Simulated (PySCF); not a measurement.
Spinor energies of Pa⁷²⁺ (protactinium, charge +72)

Start: [Ar] 3d1; 3d5/2 filled at m_j = +5/2. Calculated with PySCF 2.14 in an even-tempered Gaussian basis (15 s from 27 bohr⁻², ratio 2.8; 13 p from 35 bohr⁻², ratio 2.8; 8 d from 35 bohr⁻², ratio 2.8; 3 f from 110 bohr⁻², ratio 3): generalised Hartree-Fock with the X2C-1e Hamiltonian and a Gaussian nucleus; one run each with spin-orbit coupling (SO) screened by Boettger's factors, then bare. This is a chosen level, not necessarily the ground level.

```
spinor shell  electrons  ε, screened SO (eV)  ε, bare SO (eV)  weight of nominal j (bare SO)  rms radius, bare SO (bohr)
       1s1/2          2            -119289.0        -119285.9                          1.000                      0.0155
       2s1/2          2             -27123.3         -27122.6                          1.000                      0.0624
       2p1/2          2             -26380.6         -26461.5                          1.000                      0.0520
       2p3/2          4             -22704.1         -22684.1                          1.000                      0.0614
       3s1/2          2             -10565.0         -10564.8                          1.000                       0.154
       3p1/2          2             -10263.0         -10283.7                          1.000                       0.145
       3p3/2          4              -9299.7          -9294.3                          1.000                       0.161
       3d5/2          1              -8766.3          -8756.7                          1.000                       0.140
```

```json
{"quantity": "E (hartree)", "screened SO": "-21129.74593", "bare SO": "-21133.27650"}
{"quantity": "M_J", "screened SO": "5/2", "bare SO": "5/2"}
{"quantity": "⟨J²⟩", "screened SO": "8.750", "bare SO": "8.750"}
{"quantity": "⟨L²⟩", "screened SO": "6.149", "bare SO": "6.157"}
{"quantity": "⟨S²⟩", "screened SO": "0.899", "bare SO": "0.907"}
```

Each row is a mean over spinors that exchange with the open shell spreads, by up to 34.559 eV (3p3/2).

Breit and QED terms are absent; they matter most for the inner s and p1/2 levels.

Densities and radii are taken from the X2C orbitals without a picture-change correction, which distorts them close to the nucleus.
